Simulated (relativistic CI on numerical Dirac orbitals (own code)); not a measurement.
## Radial parameters of Bk³⁺

These numbers are calculated, not measured: Dirac-Coulomb-Breit CI, KLI orbitals optimised for each configuration, QED by a radiative potential, valence Slater integrals scaled by 0.85, P86 correlation energy added to each configuration (own radial code, finite nucleus).

Slater integrals F^k, G^k are unscaled and averaged over j, outside the closed core [Xe] 4f14 5d10 6s2; ζ comes from projecting the Hamiltonian with its Breit term on Σ l·s of the shell.

- 5f⁸6p⁶: F^2(5f,5f) = 84900, F^4(5f,5f) = 55302, F^6(5f,5f) = 40547, ζ(5f) = 3222.6 cm⁻¹; <r>(5f) = 1.167, <r^2>(5f) = 1.646 (bohr units).
- 5f⁷6p⁶7s: F^2(5f,5f) = 88458, F^4(5f,5f) = 57896, F^6(5f,5f) = 42549, ζ(5f) = 3435.5, G^3(5f,7s) = 5159.6 cm⁻¹; <r>(5f) = 1.128, <r^2>(5f) = 1.521, <r>(7s) = 3.025, <r^2>(7s) = 10.15 (bohr units).
- 5f⁹6p⁵: F^2(5f,5f) = 83139, F^4(5f,5f) = 54035, F^6(5f,5f) = 39573, ζ(5f) = 3021.5, F^2(5f,6p) = 61250, G^2(5f,6p) = 41622, G^4(5f,6p) = 30522, ζ(6p) = 69980 cm⁻¹; <r>(5f) = 1.189, <r^2>(5f) = 1.714, <r>(6p) = 1.623, <r^2>(6p) = 2.968 (bohr units).

Correlation outside the listed configurations is missing or only estimated: errors of thousands of cm⁻¹ between configurations and terms are usual at this charge. Rates and lifetimes follow the computed energies and can be off by large factors. The fine structure of a lone outer electron comes out too small, for d and f at times inverted, and misplaced configurations move strength between like terms.

Averages of the first 4 configurations, taken without configuration mixing, which lowers the lowest level and can move excited configurations by several eV; other configurations of the list can lie among them:

```
Configuration  Parity  States  Average energy above the lowest level (eV)
       5f⁸6p⁶    even    3003                                         7.3
     5f⁷6p⁶7s     odd    6864                                        16.6
       5f⁹6p⁵    even   12012                                        29.9
     5f⁷6p⁶8s     odd    6864                                        29.9
```

Timing: the calculation behind this needed 3.1 s on one thread (processor not recorded).
